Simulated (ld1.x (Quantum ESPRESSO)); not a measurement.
**Plane-wave convergence, TM potential for rubidium**

| Item | Value |
| --- | --- |
| Element | rubidium (Rb) |
| Generator | ld1.x (Quantum ESPRESSO) 7.5 |
| Type | norm-conserving Troullier–Martins (Kleinman–Bylander form) |
| Functional | PBE |
| Relativity | scalar-relativistic |
| Frozen core | [Kr] |
| Valence charge | 1 |
| Reference configuration | 5s1 5p0 |
| Partial waves | 5s (bound): rc 3.60 bohr; 5p (bound, empty): rc 3.10 bohr; 4f channel at -0.05 Ry: rc 3.75 bohr; 4d channel at 0.05 Ry: rc 2.85 bohr |
| Local potential | the d channel |
| Core correction | a·sin(br)/r model core inside 2.80 bohr |

The pseudo-atom Hamiltonian at the reference potential is diagonalised in spherical Bessel functions j_l(qr) that vanish at 20 bohr, with q² up to the cutoff. All-electron valence levels (Ry): 5s -0.1640, 5p -0.0550.

Problem. How do the lowest levels (Ry) of each channel move with the cutoff, and are there ghosts?

Solution.

| cutoff (Ry) | s #1 | s #2 | s #3 | p #1 | p #2 | p #3 | f #1 | d #1 | d #2 | Σ f·Δε (mRy) |
| --- | --- | --- | --- | --- | --- | --- | --- | --- | --- | --- |
| 8 | -1.5957 | -0.1640 | 0.0081 | -0.0573 | 0.0526 | 0.1962 | 0.0811 | 0.0064 | 0.0812 | 0.0 |
| 10 | -1.6593 | -0.1640 | 0.0081 | -0.0583 | 0.0512 | 0.1891 | 0.0811 | 0.0050 | 0.0786 | 0.0 |
| 400 | -1.6886 | -0.1640 | 0.0080 | -0.1467 | -0.0546 | 0.0545 | 0.0811 | 0.0035 | 0.0760 | 0.0 |

Result: ghost states, extra bound levels that the all-electron valence spectrum of the same l lacks: s at -23.0 eV, p at -2.00 eV (a true bound ghost makes a file unfit for plane-wave use); 10 mRy is reached at 6 Ry and 1 mRy at 6 Ry.

The cutoffs count occupied waves only; the empty 5p level needs 21 Ry at the loose tolerance.

Run time: the calculation behind this took 0.78 s of wall time on one thread (processor not recorded).
